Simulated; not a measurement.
The numbers below are computed, except where a source is named.
All-electron atom: At IV in [Hg] 6p2 (the NIST ground configuration).

Level of theory: Dirac Kohn-Sham, BLYP, spin-unpolarised, spherical densities, point nucleus; open shells fill j = l - 1/2 first (a radial shooting solver on a logarithmic mesh with Libxc functionals).

Energy parts (hartree):
| part | energy |
|---|---|
| total | -22926.8884 |
| kinetic | 27082.9434 |
| electron-nucleus | -58263.2130 |
| Hartree | 8669.3642 |
| exchange-correlation | -415.9829 |

Orbitals (lengths in bohr, moments of r in powers of bohr; <r^-3> diverges for s and p1/2; r(90%) holds 90 % of the orbital's charge):
orbital,occ.,eigenvalue (hartree),<r^2>,<r^-3>,r(90%),<1/r>,small-component weight
1s1/2,2,-3520.445,0.0003248,-,0.0281,107.4,1.06e-01
2s1/2,2,-638.4750,0.004850,-,0.100,26.72,2.47e-02
2p1/2,2,-613.9406,0.003394,-,0.0872,26.64,2.48e-02
2p3/2,4,-518.3380,0.004571,26580,0.0995,20.80,2.15e-02
3s1/2,2,-156.5503,0.03139,-,0.244,9.780,8.35e-03
3p1/2,2,-145.4633,0.02843,-,0.235,9.683,8.30e-03
3p3/2,4,-123.9113,0.03470,6370,0.259,8.149,7.36e-03
3d3/2,4,-105.9094,0.02632,1123,0.233,8.051,7.25e-03
3d5/2,6,-101.3790,0.02801,901.6,0.239,7.719,7.00e-03
4s1/2,2,-37.67197,0.1489,-,0.521,4.167,2.92e-03
4p1/2,2,-32.81252,0.1503,-,0.527,4.055,2.83e-03
4p3/2,4,-27.42890,0.1803,1601,0.577,3.525,2.46e-03
4d3/2,4,-19.56699,0.1847,259.0,0.595,3.335,2.26e-03
4d5/2,6,-18.56360,0.1948,202.8,0.611,3.218,2.17e-03
4f5/2,6,-8.31746,0.2044,46.54,0.653,2.906,1.81e-03
4f7/2,8,-8.07873,0.2102,43.94,0.662,2.862,1.78e-03
5s1/2,2,-7.89212,0.6965,-,1.12,1.772,8.38e-04
5p1/2,2,-6.15590,0.7831,-,1.20,1.654,7.48e-04
5p3/2,4,-5.05595,0.9521,323.6,1.32,1.459,6.31e-04
5d3/2,4,-2.58950,1.377,38.36,1.62,1.202,4.45e-04
5d5/2,6,-2.44415,1.468,29.44,1.68,1.159,4.19e-04
6s1/2,2,-1.70310,3.860,-,2.65,0.6997,1.69e-04
6p1/2,2,-1.27478,5.051,-,3.06,0.6058,1.29e-04
6p3/2,0,-1.12363,6.154,44.25,3.37,0.5414,1.07e-04
7s1/2,0,-0.64268,17.47,-,5.55,0.3238,4.66e-05
6d3/2,0,-0.64052,11.91,3.738,4.71,0.3844,5.66e-05
6d5/2,0,-0.62619,12.45,2.963,4.81,0.3758,5.48e-05
5f5/2,0,-0.47254,10.37,0.7932,4.72,0.4429,6.31e-05
5f7/2,0,-0.46893,10.64,0.7302,4.77,0.4350,6.07e-05

The highest occupied level is 6p1/2 at -34.689 eV. For comparison, the ionisation energy in NIST's Atomic Spectra Database is 39.650 eV (semi-empirical). In exact Kohn-Sham theory the highest level is minus the ionisation energy, but local and semilocal functionals leave it too shallow, through self-interaction and a potential that decays too fast; potentials with the right tail come closer. The density falls to 0.001 e/bohr^3 at r = 3.67 bohr. Summed over all electrons, <r^2> = 45.61 bohr^2, which gives a Langevin (diamagnetic) susceptibility term of -36.1 x 10^-6 cm^3/mol.

Run on one thread of a shared host, so times are rough (Arm Neoverse N1): 0.29 s of CPU time, 0.29 s wall, 15 iterations on 2585 mesh points.

Beside tabulated values, note that spin-unpolarised runs miss the spin-polarisation part of the exchange energy of open shells.
